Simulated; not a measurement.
Wavefunction ladder for CH5BGeO, SMILES `B1[CH2][GeH2][O]1`

```json
{"atom": "B1", "x (Å)": "0.3644", "y (Å)": "-1.0206", "z (Å)": "0.6545"}
{"atom": "C2", "x (Å)": "-0.8281", "y (Å)": "0.0426", "z (Å)": "0.5256"}
{"atom": "Ge3", "x (Å)": "0.3356", "y (Å)": "0.7345", "z (Å)": "-0.8777"}
{"atom": "O4", "x (Å)": "1.3147", "y (Å)": "-0.7097", "z (Å)": "-0.2669"}
{"atom": "H5", "x (Å)": "0.4818", "y (Å)": "-1.9534", "z (Å)": "1.3996"}
{"atom": "H6", "x (Å)": "-0.9874", "y (Å)": "0.6936", "z (Å)": "1.3864"}
{"atom": "H7", "x (Å)": "-1.7922", "y (Å)": "-0.3528", "z (Å)": "0.2029"}
{"atom": "H8", "x (Å)": "1.1321", "y (Å)": "2.0322", "z (Å)": "-0.6647"}
{"atom": "H9", "x (Å)": "-0.0209", "y (Å)": "0.5337", "z (Å)": "-2.3597"}
```

The species carries charge 0 and has multiplicity 1. Correlated methods include outer-core shells of Ge, which these sets cover unevenly. Scalar relativity is left out up to krypton. The structure was optimised at the PBE0-D4/def2-TZVP level. Frozen core, restricted reference.

| basis | HF (Eh) | MP2 corr. | CCSD corr. | (T) | CCSD(T) total |
| --- | --- | --- | --- | --- | --- |
| def2-SVP | -2215.36287 | -0.63518 | -0.66213 | -0.02042 | -2216.04542 |
| def2-TZVPP | -2215.79393 | -0.75989 | -0.78318 | -0.03155 | -2216.60866 |
| def2-QZVPP | -2215.84266 | -1.05888 | – | – | – |

Wall times of runs on this molecule (9 atoms): PBE0-D4/def2-SVP single point, 1.8 s; PBE0-D4/def2-TZVPP single point, 3.9 s; PBE0-D4/def2-QZVPP single point, 13 s; PBE0-D4/def2-TZVP relaxation, 30 s; CCSD(T)/def2-TZVPP single point, 2.5 min; PBE0-D4/def2-TZVP vibrational analysis, 2.7 min. They ran on 2 threads of Arm Neoverse V1. The hosts were shared, and the program was a development build.
